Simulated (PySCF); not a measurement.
## MP2, SCS-MP2 and SOS-MP2 from spin components

System: C$_{8}$H$_{9}$, charge +1, singlet, at a GFN2-xTB geometry (a state made from the parent by changing its charge). Level: MP2/STO-3G run with PySCF. Sums are taken with unrounded values, so a last digit can differ.

PySCF was given this input:
```python
from pyscf import gto, scf, mp

mol = gto.M(
    atom='''
C    -2.84464279    0.04649701    0.04060644
C    -1.48483725    0.02225562    0.02242319
C    -0.76721335   -1.12416684   -0.46941049
C     0.59476820   -1.13705917   -0.48473511
C     1.33864793   -0.02942992   -0.01831570
C     2.80491693   -0.04042694   -0.03932069
C     0.64740215    1.10710817    0.46627047
C    -0.71265377    1.14338300    0.49109166
H    -3.42911114   -0.79014362   -0.31122033
H    -3.38924429    0.90372228    0.40659655
H    -1.33265729   -1.97290228   -0.82446482
H     1.12585374   -2.00167110   -0.85463579
H     3.21163936   -1.01549099   -0.29212431
H     3.20888197    0.29839456    0.91641367
H     3.16210023    0.68717761   -0.77495889
H     1.22144110    1.95096191    0.82007961
H    -1.23723184    2.01098602    0.86265594
''',
    basis='sto-3g',
    charge=1,
    verbose=4,
)

mf = scf.RHF(mol)
mf.kernel()

pt = mp.MP2(mf, frozen=8)
pt.kernel()
print('E(MP2) = %.10f' % pt.e_tot)
mf.analyze()
```

It gave an SCF energy of -304.245378 Eh, a same-spin correlation energy of -0.085093 Eh and an opposite-spin one of -0.366280 Eh.

**Question.** Work out the MP2, SCS-MP2 (6/5 and 1/3) and SOS-MP2 (1.3 and 0) correlation and total energies.

**Answer.** MP2: -0.366280 + (-0.085093) = -0.451373 Eh, total -304.696751 Eh, as the program printed. SCS-MP2: 1.2 × (-0.366280) + (-0.085093)/3 = -0.467900 Eh, total -304.713278 Eh. SOS-MP2: 1.3 × (-0.366280) = -0.476164 Eh, total -304.721542 Eh. Opposite spins carry 81 % of the MP2 correlation; same-spin pairs are already kept apart by exchange.
